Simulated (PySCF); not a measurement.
1,4-dioxane (C₄H₈O₂), SMILES C1OCCOC1, here in the twist-boat form (D₂, no centre of inversion), not the lower-energy chair that the molecule normally takes.

Geometry optimised at PBE0-D3(BJ)/def2-SVP. The values are those of a single conformer.

Two levels are set side by side: PBE/def2-TZVP (PySCF) and ωB97X/def2-TZVP (PySCF). Same geometry, gas phase. Differences are taken from unrounded values.

```
quantity                     ωB97X
---------------------------  -----
orbital gap (eV)             12.86
highest occupied level (eV)  -9.58
lowest empty level (eV)       3.28
mean polarisability (bohr³)   52.9
```

Task: What does PBE give, and how far is it from ωB97X? (The exact figures need the calculation; the answer reports its results.)

Result: 
```
quantity                       PBE  PBE minus ωB97X
---------------------------  -----  ---------------
orbital gap (eV)              6.02            -6.84
highest occupied level (eV)  -5.59             3.99
lowest empty level (eV)       0.43            -2.85
mean polarisability (bohr³)   55.8              2.9
```

Without exact exchange PBE keeps part of each electron's self-repulsion, which lifts occupied levels and narrows the gap. Loosely held outer electrons make PBE densities more polarisable. Differences between two approximate levels are no errors against the true value.

Rough cost on one machine, each run with all the roots and properties that it gave: ωB97X against PBE within a factor of 2.
